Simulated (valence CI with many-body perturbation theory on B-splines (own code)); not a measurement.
E1 line list for Db100+

Computed by configuration interaction combined with many-body perturbation theory (CI+MBPT): three valence electrons over a frozen Dirac-Fock core [He], a basis of 11 s, 11 p, 9 d, 7 f, 5 g, 2 h, 1 i functions for each j, with the one-electron correlation potential Σ1, the two-electron term Σ2, the three-electron term Σ3, Breit, model QED; selected CI, second order for the rest (own B-spline code, finite nucleus).

No measured spectrum was set against this ion. As an estimate, large intervals hold to a few tenths of a per cent, small ones and those within an open d or f shell to about a per cent.

Lines 151 to 200 of 270 in falling wavelength, among levels below 2650.9 Ry, chosen from the strongest by gf and those to the six lowest levels. Wavelengths and rates use the calculated energies. Electric multipoles are in the length gauge, E1 and E2 with the static RPA response of the core. Weak lines are less certain than strong ones. Lines between different terms over intervals too small for the method are left out, as are lines whose strength nearly cancels.

Levels are named by their leading jj configuration (3d3/2^4 stands for four electrons in 3d with j = 3/2), which in mixed levels can hold well under half, so a name can repeat and another be missing. Letters in brackets count levels of one name in rising energy.

```csv
λ vac (Å),Upper,Lower,A (s⁻¹),S (a.u.) with core polarisation,S without
0.7034,(2s 2p3/2 3s) J=1/2,(2s 2p3/2^2) J=3/2,1.32e+15,4.54e-04,4.54e-04
0.7031,(2s 2p1/2 3s) J=3/2,(2s 2p1/2 2p3/2) J=5/2,1.20e+15,8.24e-04,8.24e-04
0.7029,(2s 2p1/2 3s) J=1/2 [a],(2s 2p1/2 2p3/2) J=3/2 [a],1.39e+15,4.76e-04,4.75e-04
0.7027,(2s 2p3/2 3s) J=3/2 [b],(2s 2p3/2^2) J=3/2,6.95e+14,4.76e-04,4.76e-04
0.7026,(2s 2p3/2 3s) J=5/2,(2s 2p3/2^2) J=5/2,7.53e+14,7.73e-04,7.73e-04
0.7021,(2s^2 3s) J=1/2,(2s^2 2p3/2) J=3/2,1.58e+15,5.40e-04,5.40e-04
0.7016,(2s 2p1/2 3s) J=3/2,(2s 2p1/2 2p3/2) J=3/2 [a],1.01e+14,6.86e-05,6.85e-05
0.7006,(2s 2p3/2 3s) J=3/2 [a],(2s 2p3/2^2) J=5/2,1.19e+15,8.08e-04,8.08e-04
0.6181,(2s 2p1/2 3d3/2) J=3/2 [a],(2s 2p1/2 2p3/2) J=3/2 [b],4.90e+14,2.29e-04,2.29e-04
0.6170,(2s 2p1/2 3d3/2) J=5/2,(2s 2p1/2 2p3/2) J=3/2 [b],9.70e+13,6.75e-05,6.75e-05
0.6166,(2p1/2^2 3d3/2) J=3/2,(2p1/2^2 2p3/2) J=3/2,1.11e+15,5.14e-04,5.14e-04
0.6164,(2s 2p1/2 3d3/2) J=3/2 [b],(2s 2p1/2 2p3/2) J=3/2 [b],2.33e+14,1.08e-04,1.08e-04
0.6162,(2s 2p1/2 3d3/2) J=1/2,(2s 2p1/2 2p3/2) J=3/2 [b],3.40e+14,7.84e-05,7.85e-05
0.6140,(2s 2p1/2 3d3/2) J=3/2 [a],(2s 2p1/2 2p3/2) J=5/2,2.14e+13,9.76e-06,9.77e-06
0.6129,(2s 2p1/2 3d3/2) J=5/2,(2s 2p1/2 2p3/2) J=5/2,9.94e+14,6.78e-04,6.78e-04
0.6128,(2s 2p1/2 3d3/2) J=3/2 [a],(2s 2p1/2 2p3/2) J=3/2 [a],5.72e+14,2.60e-04,2.60e-04
0.6123,(2s 2p1/2 3d3/2) J=3/2 [b],(2s 2p1/2 2p3/2) J=5/2,2.51e+14,1.14e-04,1.14e-04
0.6117,(2s^2 3d3/2) J=3/2,(2s^2 2p3/2) J=3/2,1.14e+15,5.14e-04,5.14e-04
0.6117,(2s 2p1/2 3d3/2) J=5/2,(2s 2p1/2 2p3/2) J=3/2 [a],5.89e+13,3.99e-05,3.99e-05
0.6111,(2s 2p1/2 3d3/2) J=3/2 [b],(2s 2p1/2 2p3/2) J=3/2 [a],4.54e+14,2.04e-04,2.05e-04
0.6109,(2s 2p1/2 3d3/2) J=1/2,(2s 2p1/2 2p3/2) J=3/2 [a],1.46e+14,3.29e-05,3.29e-05
0.6035,(2s 2p1/2 3p3/2) J=5/2,(2s^2 2p3/2) J=3/2,1.63e+13,1.06e-05,1.06e-05
0.6033,(2p1/2^2 3p3/2) J=3/2,(2s 2p1/2 2p3/2) J=3/2 [b],4.40e+13,1.91e-05,1.91e-05
0.6021,(2s 2p1/2 3d5/2) J=5/2 [a],(2s 2p1/2 2p3/2) J=3/2 [b],6.92e+14,4.47e-04,4.47e-04
0.6007,(2s 2p1/2 3d5/2) J=5/2 [b],(2s 2p1/2 2p3/2) J=3/2 [b],5.21e+15,3.35e-03,3.35e-03
0.6006,(2p1/2^2 3d5/2) J=5/2,(2p1/2^2 2p3/2) J=3/2,6.62e+15,4.25e-03,4.25e-03
0.6005,(2s 2p1/2 3d5/2) J=3/2,(2s 2p1/2 2p3/2) J=1/2,4.85e+15,2.07e-03,2.07e-03
0.6004,(2s 2p1/2 3d5/2) J=3/2,(2s 2p1/2 2p3/2) J=3/2 [b],1.12e+15,4.76e-04,4.77e-04
0.5983,(2p1/2^2 3p3/2) J=3/2,(2s 2p1/2 2p3/2) J=3/2 [a],1.17e+13,4.95e-06,4.95e-06
0.5982,(2s 2p1/2 3d5/2) J=5/2 [a],(2s 2p1/2 2p3/2) J=5/2,7.84e+13,4.97e-05,4.97e-05
0.5972,(2s 2p1/2 3d5/2) J=7/2,(2s 2p1/2 2p3/2) J=5/2,6.70e+15,5.64e-03,5.64e-03
0.5971,(2s 2p1/2 3d5/2) J=5/2 [a],(2s 2p1/2 2p3/2) J=3/2 [a],5.97e+15,3.76e-03,3.76e-03
0.5968,(2s 2p1/2 3d5/2) J=5/2 [b],(2s 2p1/2 2p3/2) J=5/2,9.62e+14,6.06e-04,6.06e-04
0.5965,(2s 2p1/2 3d5/2) J=3/2,(2s 2p1/2 2p3/2) J=5/2,6.20e+13,2.60e-05,2.60e-05
0.5962,(2s^2 3d5/2) J=5/2,(2s^2 2p3/2) J=3/2,6.76e+15,4.24e-03,4.24e-03
0.5957,(2s 2p1/2 3d5/2) J=5/2 [b],(2s 2p1/2 2p3/2) J=3/2 [a],4.82e+14,3.02e-04,3.02e-04
0.5954,(2s 2p1/2 3d5/2) J=3/2,(2s 2p1/2 2p3/2) J=3/2 [a],4.07e+14,1.69e-04,1.69e-04
0.4861,(2s 2p1/2 3s) J=1/2 [a],(2s 2p1/2^2) J=1/2,1.41e+14,1.60e-05,1.59e-05
0.4855,(2s 2p1/2 3s) J=3/2,(2s 2p1/2^2) J=1/2,2.84e+14,6.42e-05,6.40e-05
0.4848,(2s 2p3/2 3s) J=3/2 [a],(2s 2p1/2 2p3/2) J=3/2 [b],1.53e+13,3.44e-06,3.43e-06
0.4842,(2s 2p1/2 3s) J=1/2 [b],(2s 2p1/2^2) J=1/2,9.56e+13,1.07e-05,1.07e-05
0.4832,(2s 2p3/2 3s) J=5/2,(2s 2p1/2 2p3/2) J=5/2,2.14e+14,7.16e-05,7.14e-05
0.4827,(2s^2 3s) J=1/2,(2s^2 2p1/2) J=1/2,3.12e+14,3.47e-05,3.46e-05
0.4827,(2s 2p3/2 3s) J=1/2,(2s 2p1/2 2p3/2) J=3/2 [b],3.57e+14,3.96e-05,3.95e-05
0.4825,(2s 2p3/2 3s) J=5/2,(2s 2p1/2 2p3/2) J=3/2 [a],1.99e+14,6.62e-05,6.60e-05
0.4823,(2s 2p3/2 3s) J=3/2 [b],(2s 2p1/2 2p3/2) J=3/2 [b],1.52e+14,3.38e-05,3.37e-05
0.4823,(2s 2p3/2 3s) J=3/2 [a],(2s 2p1/2 2p3/2) J=5/2,2.29e+14,5.06e-05,5.05e-05
0.4816,(2s 2p3/2 3s) J=3/2 [a],(2s 2p1/2 2p3/2) J=3/2 [a],5.74e+13,1.27e-05,1.26e-05
0.4748,(2s 2p1/2 4s) J=1/2 [a],(2s 2p1/2 2p3/2) J=3/2 [b],3.04e+13,3.21e-06,3.21e-06
0.4744,(2s 2p1/2 3p1/2) J=1/2 [a],(2s^2 2p1/2) J=1/2,1.05e+15,1.10e-04,1.10e-04
```

The calculation behind this took 1.7 min of wall time on one thread of Arm Neoverse V1. The host was shared with other jobs, which can slow a run.
